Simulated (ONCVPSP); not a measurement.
## gadolinium: ONCV pseudisation with PBEsol, fully relativistic reference atom.

```
Element                 : gadolinium (Gd)
Generator               : ONCVPSP 4.0.1
Type                    : optimised norm-conserving Vanderbilt (ONCV)
Functional              : PBEsol
Relativity              : fully relativistic
Frozen core             : [Xe]
Valence charge          : 10
Reference configuration : 4f7 5d1 6s2
Partial waves           : 6s: rc 3.00 bohr, ncon 4, nbas 8, qcut 2.3 1/bohr, 3 projectors, debl 1 Ha; p scattering state at 0.29 Ha: rc 2.60 bohr, ncon 4, nbas 9, qcut 2.8 1/bohr, 2 projectors, debl 2 Ha; 5d: rc 2.55 bohr, ncon 3, nbas 7, qcut 4.5 1/bohr, 1 projector; 4f: rc 1.15 bohr, ncon 3, nbas 8, qcut 16.2 1/bohr, 2 projectors, debl 1.7 Ha
Local potential         : polynomial inside 1.00 bohr (lpopt 3, dvloc0 0 Ha)
Core correction         : Teter function, fcfact 5.25, rcfact 1.75
```

Open shells are filled in proportion to 2j + 1.

All-electron outer shells of the reference configuration (PBEsol, scalar-relativistic, ld1.x):

| shell | level (eV) | outermost node (bohr) | outermost maximum (bohr) |
| --- | --- | --- | --- |
| 5p | -27.28 | 0.70 | 1.35 |
| 4f | -8.73 | – | 0.56 |
| 6s | -4.15 | 1.60 | 3.37 |
| 5d | -2.56 | 0.79 | 1.97 |

**Question.** Does this generation succeed?

**Answer.** No. ONCVPSP 4.0.1 stopped with "ERROR pspot: first pseudo wave function has node, program will stop": the optimised pseudo-wave of the first projector has a node, so the radial equation cannot be inverted for a potential. It happened in the s channel.

Cost: the ONCVPSP run behind this lasted 0.48 s of wall time on one thread (processor not recorded).
